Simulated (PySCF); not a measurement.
H2Se2 (SMILES [SeH][SeH]), singlet, at a GFN2-xTB geometry, atoms displaced at random by about 0.03 Å a coordinate.

The PySCF input:
```python
from pyscf import gto, scf, dft

mol = gto.M(
    atom='''
Se    0.153817   -0.855644    0.723020
H     0.547069   -1.847486   -0.340884
Se   -0.231814    0.865281   -0.742008
H    -1.071421    1.496569    0.148028
''',
    basis='sto-3g',
    charge=0,
    spin=0,
    verbose=4,
)

mf = dft.RKS(mol)
mf.xc = 'pbe0'
mf.kernel()
g = mf.nuc_grad_method()
grad = g.kernel()
```

### Question
What HOMO energy does PBE0/STO-3G, gradient in PySCF give?

### Answer
-3.60 eV

### Question
What nuclear repulsion energy does PBE0/STO-3G, gradient give?

### Answer
304.9039 Eh

### Question
What is the computed number of basis functions (PBE0/STO-3G, gradient)?

### Answer
38

### Question
Estimate the Mulliken (on the basis functions themselves) charges in atom order that PBE0/STO-3G, gradient returns for this input.

### Answer
Se1 -0.02, H2 0.03, Se3 -0.02, H4 0.02

### Question
What dipole moment does PBE0/STO-3G, gradient give?

### Answer
0.52 D
